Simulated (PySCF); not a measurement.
# Ce(OCH3)3 at several levels of theory

Computed with PySCF 2.14.0 (density fitting, no spin-orbit coupling) at the geometry relaxed with PBE0:

```xyz
16
Ce(OCH3)3 (singlet in the valence; each metal's 4f electrons, 1 of them, lie in its core potential, out of spins and levels)
Ce    0.0007    0.0000   -0.0011
O     2.1645    0.0046    0.0037
C     3.5435   -0.0008   -0.0006
H     3.9620    0.7094   -0.7424
H     3.9634    0.2895    0.9837
H     3.9602   -0.9998   -0.2419
O    -1.0846    1.8715   -0.0073
C    -1.7708    3.0678   -0.0084
H    -2.3533    3.2129   -0.9407
H    -2.4958    3.1338    0.8280
H    -1.0946    3.9417    0.0844
O    -1.0763   -1.8764    0.0023
C    -1.7727   -3.0667    0.0093
H    -1.6592   -3.6207   -0.9445
H    -1.4260   -3.7487    0.8119
H    -2.8609   -2.9179    0.1634
```

```
 level                                                          basis    state  HOMO (eV)  gap (eV)  charge on Ce1 (e)  population of f-type functions on Ce1 (polarisation alone where 4f lies in the core)  dipole about the centre of mass (D)  largest force component (eV/Å)
  PBE0  Ce lcecp-1-SVP with ECP47, O def2-SVP, C def2-SVP, H def2-SVP  singlet      -6.84      5.42               1.33                                                                                  0.10                                 0.01                            0.01
  BLYP                                                       the same  singlet      -5.22      3.10               1.08                                                                                  0.10                                 0.01                            0.46
r2SCAN                                                       the same  singlet      -5.64      3.96               1.29                                                                                  0.09                                 0.01                            0.23
   PBE                                                       the same  singlet      -5.34      3.23               1.11                                                                                  0.10                                 0.01                            0.31
  BP86                                                       the same  singlet      -5.43      3.44               1.13                                                                                  0.10                                 0.01                            0.39
```

In the lcecp rows the 4f levels are missing from HOMO and gap, and the state counts the valence alone.

Charges are Mulliken's, which hang on the basis. The relaxation used the grid (50, 194), these runs (75, 302) or, all-electron (x2c bases, spin-free X2C Hamiltonian), (99, 590).

Problem. What does PBE0 with Ce lcecp-1-TZVP with ECP47, O def2-TZVP, C def2-TZVP, H def2-TZVP give here?

Solution. state singlet, HOMO (eV) -6.99, gap (eV) 5.52, charge on Ce1 (e) 1.62, population of f-type functions on Ce1 (polarisation alone where 4f lies in the core) 0.14, dipole about the centre of mass (D) 0.01, largest force component (eV/Å) 0.57. Time: 89 s on 4 threads of AMD EPYC 7R43 64-Core Processor (Zen 3), on a shared host, from free ions and atoms.

In the first row's basis the gap widens with exact exchange: 3.1 to 4.0 eV for BLYP, PBE, BP86, r2SCAN (none); 5.4 eV for PBE0 (a fixed share).

No frequency check is given that shows the relaxed geometry to be a minimum, and it was reached by following one of several unstable modes of a saddle point. An lcecp potential fixes the number of 4f electrons, so in runs with it no electron can move into or out of that shell.
